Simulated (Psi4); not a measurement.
C$_{2}$H$_{5}$S, doublet (typed; the unrestricted solution is spin-contaminated), at a GFN2-xTB geometry, with bond 5-1 at 2.2 times its length; HF/6-31G* run with Psi4.

Input for Psi4:
```
memory 2 GB

molecule {
0 2
C    -1.54534940    0.51607160    0.35450687
C    -0.55393707   -0.47980894    0.59314102
S     1.00192786   -0.07791007   -0.49768781
H    -1.53715990    1.43734674    0.90785855
H    -2.91258210    0.40219091   -1.56838872
H    -0.80548590   -1.47118096    0.22673465
H    -0.15648128   -0.51017902    1.60324690
H     1.23081891    1.10869065    0.05881412
}

set {
  basis 6-31g*
  reference uhf
  stability_analysis follow
  scf_type pk
}

energy('scf')
print_variables()
```

It wrote (shortened):

```
   => Loading Basis Set <=

    Name: 6-31G*
    Role: ORBITAL
    Keyword: BASIS

         ---------------------------------------------------------
                                   SCF
               by Justin Turney, Rob Parrish, Andy Simmonett
                          and Daniel G. A. Smith
                              UHF Reference
         ---------------------------------------------------------

  ==> Geometry <==

    Molecular point group: c1
    Full point group: C1

    Geometry (in Angstrom), charge = 0, multiplicity = 2:

       Center              X                  Y                   Z               Mass
    ------------   -----------------  -----------------  -----------------  -----------------
         C           -1.588434366339     0.533795564656     0.408635601859    12.000000000000
         C           -0.597022036339    -0.462084975344     0.647269751859    12.000000000000
         S            0.958842893661    -0.060186105344    -0.443559078141    31.972071174400
         H           -1.580244866339     1.455070704656     0.961987281859     1.007825032230
         H           -2.955667066339     0.419914874656    -1.514259988141     1.007825032230
         H           -0.848570866339    -1.453456995344     0.280863381859     1.007825032230
         H           -0.199566246339    -0.492455055344     1.657375631859     1.007825032230
         H            1.187733943661     1.126414614656     0.112942851859     1.007825032230

  Running in c1 symmetry.

  Rotational constants: A =      0.76224  B =      0.17879  C =      0.16610 [cm^-1]
  Rotational constants: A =  22851.42749  B =   5360.12496  C =   4979.64868 [MHz]
  Nuclear repulsion =   95.769934663492151

  Charge       = 0
  Multiplicity = 2
  Electrons    = 33
  Nalpha       = 17
  Nbeta        = 16

  ==> Algorithm <==

  SCF Algorithm Type is PK.
  DIIS enabled.
  MOM disabled.
  Fractional occupation disabled.
  Guess Type is SAD.
  Energy threshold   = 1.00e-06
  Density threshold  = 1.00e-06
  Integral threshold = 1.00e-12

  ==> Primary Basis <==

  Basis Set: 6-31G*
    Blend: 6-31G*
    Number of shells: 30
    Number of basis functions: 59
    Number of Cartesian functions: 59
    Spherical Harmonics?: false
    Max angular momentum: 2

  ==> Integral Setup <==

  Using in-core PK algorithm.
   Calculation information:
      Number of atoms:                   8
      Number of AO shells:              30
      Number of primitives:             77
      Number of atomic orbitals:        59
      Number of basis functions:        59

      Integral cutoff                 1.00e-12
      Number of threads:                 1

  Performing in-core PK
  Using 3134670 doubles for integral storage.
  We computed 103792 shell quartets total.
  Whereas there are 108345 unique shell quartets.

  ==> DiskJK: Disk-Based J/K Matrices <==

    J tasked:                  Yes
    K tasked:                  Yes
    wK tasked:                  No
    Schwarz Cutoff:          1E-12

  Minimum eigenvalue in the overlap matrix is 8.4790255988E-03.
  Reciprocal condition number of the overlap matrix is 1.3452641050E-03.
    Using symmetric orthogonalization.

  ==> Pre-Iterations <==

  SCF Guess: Superposition of Atomic Densities via on-the-fly atomic UHF (no occupation information).

   -------------------------
    Irrep   Nso     Nmo
   -------------------------
     A         59      59
   -------------------------
    Total      59      59
   -------------------------

  ==> Iterations <==

                        Total Energy        Delta E     RMS |[F,P]|

   @UHF iter SAD:  -475.01373879519400   -4.75014e+02   0.00000e+00
   @UHF iter   1:  -475.76549196065190   -7.51753e-01   5.22174e-03 DIIS/ADIIS
   @UHF iter   2:  -475.84367679992909   -7.81848e-02   3.57236e-03 DIIS/ADIIS
   @UHF iter   3:  -475.87220773467214   -2.85309e-02   1.00137e-03 DIIS/ADIIS
   @UHF iter   4:  -475.88004988314896   -7.84215e-03   6.87924e-04 DIIS/ADIIS
   @UHF iter   5:  -475.88652220521914   -6.47232e-03   8.09446e-04 DIIS/ADIIS
   @UHF iter   6:  -475.88022407100976    6.29813e-03   5.62050e-04 DIIS/ADIIS
   @UHF iter   7:  -475.87675587986934    3.46819e-03   1.51630e-04 DIIS/ADIIS
   @UHF iter   8:  -475.87696676420967   -2.10884e-04   9.09499e-05 DIIS
   @UHF iter   9:  -475.87709650061248   -1.29736e-04   6.71449e-05 DIIS
   @UHF iter  10:  -475.87718463127931   -8.81307e-05   5.67520e-05 DIIS
   @UHF iter  11:  -475.87731736241119   -1.32731e-04   4.16986e-05 DIIS
   @UHF iter  12:  -475.87740798968400   -9.06273e-05   2.49720e-05 DIIS
   @UHF iter  13:  -475.87743889884246   -3.09092e-05   1.14718e-05 DIIS
   @UHF iter  14:  -475.87744224469708   -3.34585e-06   6.07438e-06 DIIS
   @UHF iter  15:  -475.87744286825705   -6.23560e-07   3.39987e-06 DIIS
   @UHF iter  16:  -475.87744307487174   -2.06615e-07   1.54068e-06 DIIS
   @UHF iter  17:  -475.87744311082582   -3.59541e-08   9.58606e-07 DIIS
  Energy and wave function converged.

    Negative totally symmetric eigenvalue detected: -0.207289
    Wavefunction unstable!
    Lowest UHF->UHF stability eigenvalues:
       A -0.207289

    Rotating orbitals by 0.5 * pi / 2 radians along unstable eigenvector.
    Running SCF again with the rotated orbitals.
   @UHF iter  18:  -475.79289915532576   -4.75793e+02   4.86172e-03 DIIS/ADIIS
   @UHF iter  19:  -475.94009606523247   -1.47197e-01   1.89207e-03 DIIS/ADIIS
   @UHF iter  20:  -475.96154309720248   -2.14470e-02   6.40942e-04 DIIS/ADIIS
   @UHF iter  21:  -475.96408727938706   -2.54418e-03   1.83748e-04 DIIS/ADIIS
   @UHF iter  22:  -475.96433710931012   -2.49830e-04   7.08579e-05 DIIS
   @UHF iter  23:  -475.96436680056399   -2.96913e-05   2.84367e-05 DIIS
   @UHF iter  24:  -475.96437078171004   -3.98115e-06   7.73622e-06 DIIS
   @UHF iter  25:  -475.96437109446777   -3.12758e-07   3.23014e-06 DIIS
   @UHF iter  26:  -475.96437116919736   -7.47296e-08   1.68447e-06 DIIS
   @UHF iter  27:  -475.96437119622391   -2.70265e-08   9.06329e-07 DIIS
    Wavefunction stable under totally symmetric rotations.
    Lowest totally symmetric eigenvalue: 0.135156
    Lowest UHF->UHF stability eigenvalues:
       A 0.135156

    Stability analysis over.

  ==> Post-Iterations <==

   @Spin Contamination Metric:   9.280146483E-01
   @S^2 Expected:                7.500000000E-01
   @S^2 Observed:                1.678014648E+00
   @S   Expected:                5.000000000E-01
   @S   Observed:                5.000000000E-01

    Orbital Energies [Eh]
    ---------------------

    Alpha Occupied:

[...]
    Alpha Virtual:

[...]
    Beta Occupied:

[...]
      16A     -0.357214

    Beta Virtual:

[...]
      59A      4.702037

    Final Occupation by Irrep:
              A
    DOCC [    16 ]
    SOCC [     1 ]
    NA   [    17 ]
    NB   [    16 ]

  @UHF Final Energy:  -475.96437119622391

   => Energetics <=

    Nuclear Repulsion Energy =             95.7699346634921511
    One-Electron Energy =                -844.7653114945974266
    Two-Electron Energy =                 273.0310056348814101
    Total Energy =                       -475.9643711962239081

  UHF NO Occupations:
  HONO-2 :   15  A 1.9900505
  HONO-1 :   16  A 1.3230403
  HONO-0 :   17  A 1.0000000
  LUNO+0 :   18  A 0.6769597
  LUNO+1 :   19  A 0.0099495
  LUNO+2 :   20  A 0.0035596
  LUNO+3 :   21  A 0.0017117

Computation Completed

Properties will be evaluated at   0.000000,   0.000000,   0.000000 [a0]

Properties computed using the SCF density matrix

 Multipole Moments:

 ------------------------------------------------------------------------------------
     Multipole            Electronic (a.u.)      Nuclear  (a.u.)        Total (a.u.)
 ------------------------------------------------------------------------------------

 L = 1.  Multiply by 2.5417464519 to convert [e a0] to [Debye]
 Dipole X            :          3.7673160           -4.0961084           -0.3287924
 Dipole Y            :         -0.8013250            0.9878997            0.1865747
 Dipole Z            :         -0.6777598            1.3934765            0.7157168
 Magnitude           :                                                    0.8094227

 ------------------------------------------------------------------------------------

  Variable Map:
  ----------------------------------------------------------------------------
[...]
  Array Variable Map:
  ----------------------------------------------------------------------------
[...]
[...]
```
